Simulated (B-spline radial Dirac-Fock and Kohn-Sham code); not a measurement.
**Atomic nobelium: differential elastic cross section for electrons at 150 keV**

Level of theory: relativistic (Dirac) partial waves in the static field of the Dirac-Fock atom with Furness-McCarthy exchange, without polarisation or absorption potentials; an atomic code on a B-spline grid.

| θ (°) | dσ/dΩ (Å²/sr) | Sherman function |
| --- | --- | --- |
| 5 | 0.626 | 0.000 |
| 10 | 0.0644 | 0.000 |
| 15 | 0.0161 | 0.001 |
| 20 | 0.00571 | 0.006 |
| 25 | 0.00254 | 0.018 |
| 30 | 0.00131 | 0.035 |
| 35 | 0.000759 | 0.055 |
| 40 | 0.000480 | 0.072 |
| 45 | 0.000329 | 0.080 |
| 50 | 0.000240 | 0.074 |
| 55 | 0.000185 | 0.053 |
| 60 | 0.000148 | 0.019 |
| 65 | 0.000122 | -0.028 |
| 70 | 0.000104 | -0.084 |
| 75 | 8.92e-05 | -0.145 |
| 80 | 7.80e-05 | -0.211 |
| 85 | 6.89e-05 | -0.277 |
| 90 | 6.15e-05 | -0.342 |
| 95 | 5.54e-05 | -0.405 |
| 100 | 5.02e-05 | -0.463 |
| 105 | 4.58e-05 | -0.514 |
| 110 | 4.20e-05 | -0.557 |
| 115 | 3.88e-05 | -0.591 |
| 120 | 3.61e-05 | -0.614 |
| 125 | 3.38e-05 | -0.625 |
| 130 | 3.17e-05 | -0.624 |
| 135 | 3.00e-05 | -0.610 |
| 140 | 2.86e-05 | -0.583 |
| 145 | 2.74e-05 | -0.543 |
| 150 | 2.63e-05 | -0.491 |
| 155 | 2.55e-05 | -0.428 |
| 160 | 2.49e-05 | -0.355 |
| 165 | 2.44e-05 | -0.274 |
| 170 | 2.40e-05 | -0.186 |
| 175 | 2.38e-05 | -0.094 |

The total elastic cross section is 0.237 Å², the first transport cross section 0.00125 Å² and the second, weighted with (3/2) sin²θ, 0.00263 Å². The mean deflection is ⟨1 − cos θ⟩ = 0.00528, and 0.10 % of the collisions scatter beyond 90°.

Values without a named source are computed, but for edge energies of neutral atoms, which are taken from tables.
